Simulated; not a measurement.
`O=C=C[TeH]` + trichlorosilane → `Cl[Si](Cl)(Cl)[TeH]` + `C=C=O`  (formal exchange of groups at a Te–C bond)

Gas-phase electronic energies from the program, PBE0-D4/def2-TZVP geometries. CCSD(T)/CBS is the MP2 limit (def2-TZVPP, def2-QZVPP) plus CCSD(T) − MP2 in def2-TZVPP, frozen cores. This one scheme is used for every species. DFT in def2-TZVPP. Elements past krypton have def2 core potentials. For Te outer-core shells are correlated without core-valence functions, which leaves a few kJ/mol of doubt a bond.

```tsv
level	ΔE (kJ/mol)
LC-ωPBE	-75.3
HF/def2-SVP	-71.2
MP2/def2-SVP	-72.3
MP2/def2-QZVPP	-78.0
```

Task: What does CCSD(T)/CBS give? (Estimate.)

Result: the program gave: -77.1 kJ/mol. The listed levels differ from it by 1.8, 5.9, 4.8, -0.9 kJ/mol.

Largest T1 diagnostic among the species: 0.016.

At CCSD(T), def2-SVP lies +6.0 kJ/mol from the extrapolated value and def2-TZVPP +8.1 kJ/mol. From BLYP to BHLYP (50 % exact exchange), in def2-TZVPP and without D4, ΔE moves by −3.6 kJ/mol.

CCSD(T)/CBS has its own doubt, a few kJ/mol and more with outer-core shells, so smaller differences from it don't rank the levels.

Wall times of runs on species here (5 to 6 atoms): LC-wPBE/def2-TZVPP single point (2 runs), 1.2 to 1.9 s each; PBE0-D4/def2-TZVP vibrational analysis (4 runs), 21 s to 2 min each. They ran on 2 to 4 threads of Arm Neoverse V2 (where recorded). Some hosts were shared, and the program was a development build.
